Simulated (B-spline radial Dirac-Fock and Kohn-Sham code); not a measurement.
**Binding energies of Lr⁷⁺ at several levels of theory**

System: the Lr⁷⁺ ion, [Rn] 5f10.

The density-functional columns are spherical, spin-unpolarised Dirac-Kohn-Sham results without Breit or QED terms: −ε is minus the orbital energy of the initial state and ΔSCF the difference of two total energies. The reference in the last column comes from relaxed Dirac-Fock hole states (ΔSCF) with Breit and QED corrections and a finite nucleus. All numbers are from a B-spline atomic structure program, in eV; a selection of levels is shown. For the 1s level of heavy atoms much of the gap between ΔSCF and the reference is the Breit and QED part, -1104.5 eV here; for other levels the error of the functional can be larger.

```
level    PBE −ε  PBE ΔSCF    LDA −ε  LDA ΔSCF  Dirac-Fock
   1s  153360.4  154307.6  153252.0  154194.9    153077.3
   2s   30048.8   30235.6   30029.7   30216.8     30214.2
2p1/2   29151.0   29400.9   29140.7   29390.7     29224.5
2p3/2   22321.3   22498.6   22318.2   22495.8     22480.1
   3s    7929.8    7987.9    7924.7    7982.9      8058.4
3p1/2    7505.3    7569.0    7502.9    7566.7      7605.2
3p3/2    5886.0    5937.9    5885.5    5937.5      5994.0
3d3/2    5219.4    5282.4    5219.7    5282.7      5301.8
3d5/2    4916.0    4975.3    4916.3    4975.7      5003.1
   4s    2227.7    2254.4    2225.5    2252.2      2308.2
4p1/2    2027.1    2054.1    2026.1    2053.1      2095.8
4p3/2    1581.5    1605.2    1580.7    1604.6      1648.8
4d3/2    1266.0    1290.3    1266.0    1290.3      1317.8
4d5/2    1188.3    1211.8    1188.3    1211.9      1239.8
4f5/2     772.8     797.9     773.4     798.5       802.5
4f7/2     750.8     775.6     751.4     776.2       781.2
   5s     604.6     619.4     604.9     619.7       640.5
5p1/2     519.7     534.2     520.3     534.9       549.3
5p3/2     400.4     413.7     400.3     413.6       431.5
5d3/2     275.6     288.4     275.8     288.5       295.6
5d5/2     257.9     270.3     257.9     270.3       277.8
   5f     114.2     125.1     114.5     125.4       122.9
   6s     167.8     177.2     168.2     177.6       180.7
6p1/2     139.3     148.2     139.8     148.7       147.3
6p3/2     115.2     123.1     115.6     123.5       122.0
```

Question: Order the estimates of the K (1s) level by their distance from the Dirac-Fock value, nearest first.
A. PBE ΔSCF
B. LDA −ε
C. LDA ΔSCF
D. PBE −ε

Answer: B (174.7 eV), D (283.1 eV), C (1117.6 eV), A (1230.3 eV).

An eigenvalue near the reference for a deep level is a cancellation of errors: it lacks relaxation, carries self-interaction and omits Breit and QED terms.

Values without a named source are computed, but for edge energies of neutral atoms, which are taken from tables.

One of the runs behind this took 21 s of wall time on one thread of Arm Neoverse N1. The host was shared with other jobs.
